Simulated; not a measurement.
Results of a calculation; reference values are marked as such.
Effect of the nuclear size on the curium ion Cm3+, [Rn] 5f7. Code: a radial shooting solver on a logarithmic mesh with Libxc functionals. Model: Dirac Kohn-Sham, PBE, spin-unpolarised, spherical densities, finite nucleus; open shells are shared between the two j in proportion to 2j + 1; Fermi nuclear charge, rms radius 5.8153 fm. The rms radius is varied about that value; shifts are against it.

| rms radius (fm) | total energy shift (eV) | density at nucleus (e/bohr^3) | 1s1/2 shift (meV) | 2s1/2 shift (meV) | 5p1/2 shift (meV) | 6s1/2 shift (meV) | 6p1/2 shift (meV) | 5f7/2 shift (meV) | 7s1/2 (empty) shift (meV) |
|---|---|---|---|---|---|---|---|---|---|
| 5.1989 | -107 | 9.301e+06 | -41000 | -7220 | -8.48 | -25.1 | -1.25 | 2.15 | -4.48 |
| 5.4955 | -56.2 | 8.984e+06 | -21500 | -3780 | -4.45 | -13.1 | -0.657 | 1.13 | -2.35 |
| 5.8153 | 0 | 8.671e+06 | 0.000 | 0.000 | 0.000 | 0.000 | 0.000 | 0.000 | 0.000 |
| 6.1293 | 56.3 | 8.389e+06 | 21500 | 3790 | 4.48 | 13.2 | 0.661 | -1.13 | 2.35 |
| 7.1644 | 250 | 7.605e+06 | 95400 | 16800 | 19.9 | 58.2 | 2.95 | -5.01 | 10.4 |

Slopes of the eigenvalues against <r^2> in GHz/fm^2, as finite differences over the two radii next to the reference (eigenvalue slopes, not the field-shift constants of lines): 1s1/2 1410000, 2s1/2 249000, 5p1/2 293, 6s1/2 863, 6p1/2 43.3, 5f7/2 -74.1, 7s1/2 (empty) 154.

Timing: 5 timed runs behind this needed 0.2 s of wall time each, on one thread (processor not recorded).
